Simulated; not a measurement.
Reactions of C2H4FNOSi, SMILES `N#COC(F)[SiH3]`.

Gas-phase electronic energies from the program, PBE0-D4/def2-TZVP geometries. CCSD(T)/CBS is the MP2 limit (def2-TZVPP, def2-QZVPP) plus CCSD(T) − MP2 in def2-TZVPP, frozen cores. This one scheme is used for every species, atoms too. Functionals use def2-TZVPP. No spin–orbit coupling; open shells (•) take unrestricted orbitals. Spin–orbit coupling would lower the free atoms: a little for C, F, O, Si. For Se outer-core shells are correlated without core-valence functions, so the limit isn't a true one: a few kJ/mol of doubt a bond, and 10 to 20 or more in all where bonds break to atoms. Scalar relativity is left out up to krypton. One conformer a species, not always the lowest.

| reaction | r2SCAN-D4 (eV) | PBE0-D4 (eV) | CCSD/CBS(def2) (eV) |
| --- | --- | --- | --- |
| `N#COC(F)[SiH3]` + `[SiH3]SS` → `[SiH3]SS[SiH3]` + `N#COCF` | -0.93 | -0.96 | -0.92 |
| `N#COC(F)[SiH3]` + CH₃SH → `CS[SiH3]` + `N#COCF` | -0.89 | -0.91 | -0.87 |
| `N#COC(F)[SiH3]` + `C[SeH]` → `C[Se]C#N` + `OC(F)[SiH3]` | -0.69 | -0.68 | -0.77 |
| `N#COC(F)[SiH3]` → 2 C• + F• + 4 H• + N• + O• + Si• | 39.44 | 39.44 | 38.46 |
| `N#COC(F)[SiH3]` + `OCF` → `N#COCF` + `OC(F)[SiH3]` | 0.02 | 0.02 | 0.03 |
| `N#COC(F)[SiH3]` → `OC(F)=C=N[SiH3]` | -0.12 | -0.12 | 0.08 |

**Question.** Give the CCSD(T)/CBS values in the same order. (Estimate.)

**Answer.** The calculation gave: -0.94, -0.87, -0.78, 39.33, 0.03, 0.07 eV.

Largest T1 diagnostic: 0.014, for `OC(F)=C=N[SiH3]`.

Wall-clock times of runs on species here (6 to 10 atoms): PBE0-D4/def2-TZVPP single point (11 runs), 0.35 to 3.4 s each; MP2/def2-QZVPP single point (9 runs), 4.3 to 34 s each; PBE0-D4/def2-TZVP relaxation (11 runs), 2.7 to 35 s each; PBE0-D4/def2-TZVP vibrational analysis (7 runs), 7.5 s to 2.2 min each. They ran on 2 to 4 threads of various AMD EPYC, Arm Neoverse and Intel Xeon processors (where recorded). Some hosts were shared, so the times are rough. The program was a development build.
